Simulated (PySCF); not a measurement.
# Removing the step error of a finite difference

System: C$_{2}$H$_{7}$AlO (SMILES C[O][AlH][CH3]), singlet, at a GFN2-xTB geometry (such geometries of metal compounds can be far from the true shape). Level: CAMB3LYP/6-31G, polarisability (PySCF). Sums are taken with unrounded values, so a last digit can differ.

Second differences of the energy in a field along z gave a polarisability along z of 41.077 bohr³ at step 0.02 and 42.189 bohr³ at step 0.05 (atomic units).

**Question.** Extrapolate to zero step.

**Answer.** The leading error of a symmetric difference goes as h², so A(h) = A0 + c h². Then c = (42.189 - (41.077))/(0.05² - 0.02²) = 530 (atomic units) and A0 = 41.077 - c × 0.02² = 40.865 bohr³. The analytic value from the same program and level is 40.894 bohr³: the smaller step missed it by 0.183, the extrapolation by -0.029.
